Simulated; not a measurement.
Two isomers of CH5AlOSi: A = `[SiH3][Al]1[CH2][O]1`, B = `[AlH2][CH]1O[SiH2]1`.

Isolated molecules relaxed with PBE0-D4/def2-TZVP; ΔE leaves out vibrations. CBS: MP2 limit from def2 TZ/QZ plus the TZ coupled-cluster correction, frozen cores. DFT in def2-TZVPP. B3LYP here is the variant with VWN-RPA as its local correlation; programs differ in this.

**Question.** Which is lower in electronic energy at CCSD(T)/CBS, and by how much? (An estimate is asked.)

**Answer.** Computed: A, by 5.0 kcal/mol.

**Question.** Give E(B) − E(A) in kcal/mol with ωB97M-V, B2PLYP, LDA (SPW92), BLYP-D4, B3LYP, CCSD(T)/def2-TZVPP, PBE-D4. (Best estimate.)

**Answer.** The program gave: ωB97M-V 3.4, B2PLYP 5.6, LDA (SPW92) 8.5, BLYP-D4 6.2, B3LYP 6.7, CCSD(T)/def2-TZVPP 5.6, PBE-D4 8.5. None reverses the order clearly.

**Question.** Does the order hold for the free energy at 298.15 K (harmonic terms from PBE0-D4)? (An estimate is asked.)

**Answer.** Computed: Yes: G(B) − G(A) = +3.5 kcal/mol. Modes under 60 cm⁻¹, often nearly free rotors, make the harmonic entropy too high.

Largest T1 diagnostic: 0.017.

Leaving LDA and LC-ωPBE aside and taking each functional with its dispersion term where it has one, the values, not all of them listed here, spread over 7.7 kcal/mol, from B97M-V to PBE-D4. In def2-TZVPP, CCSD(T) changes the Hartree–Fock value by +3.0 kcal/mol (the triples alone add +0.2 kcal/mol) and MP2 changes it by +1.2 kcal/mol.

Wall times of runs on species here (9 atoms): BLYP-D4/def2-TZVPP single point (2 runs), 2.6 to 2.8 s each; PBE0-D4/def2-TZVPP single point (2 runs), 3.4 to 3.8 s each; wB97M-V/def2-TZVPP single point (2 runs), 15 s each; PBE0-D4/def2-TZVP vibrational analysis (2 runs), 2.3 to 2.5 min each. They ran on 2 threads of Arm Neoverse V1. The hosts were shared, so the times are rough. The program was a development build.
